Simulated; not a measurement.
Reactions of `O=C=[N][GeH]([F])[Cl]`.

Isolated molecules relaxed with PBE0-D4/def2-TZVP; ΔE leaves out vibrations. CBS: MP2 limit from def2 TZ/QZ plus the TZ coupled-cluster correction, frozen cores. This one scheme is used for every species, atoms too. Open shells (•) are unrestricted, without spin–orbit coupling. Spin–orbit coupling would lower the free atoms: a little for F. For Br, Ge outer-core shells are correlated without core-valence functions, so the limit isn't a true one: a few kJ/mol of doubt a bond, and 10 to 20 or more in all where bonds break to atoms. Scalar relativity is left out up to krypton. Each species was taken in one conformer, which may not be the lowest.

(1) Order these by ΔE at CCSD(T)/CBS, lowest first. (Estimate.)
A. `O=C=[N][GeH]([F])[Cl]` + HBr → `[F][GeH]([Cl])[Br]` + `N=C=O`
B. `O=C=[N][GeH]([F])[Cl]` → F• + `O=C=[N][GeH][Cl]`•
C. `O=C=[N][GeH]([F])[Cl]` + `[F][Ge]([SH])([Cl])[Cl]` → `[F][GeH]([SH])[Cl]` + `O=C=[N][Ge]([F])([Cl])[Cl]`
D. `O=C=[N][GeH]([F])[Cl]` + NH₃ → `[NH2][GeH]([F])[Cl]` + `N=C=O`

Largest T1 diagnostic: 0.018, for `N=C=O`.

## Answers

(1) A (-27.1 kJ/mol), C (+6.4 kJ/mol), D (+26.2 kJ/mol), B (+552.4 kJ/mol).

Wall-clock times of runs on species here: PBE0-D4/def2-TZVP vibrational analysis (9 runs), 3.5 s to 4.4 min each. They ran on 2 to 4 threads of various AMD EPYC and Arm Neoverse processors (where recorded). Some shared hosts; development build.
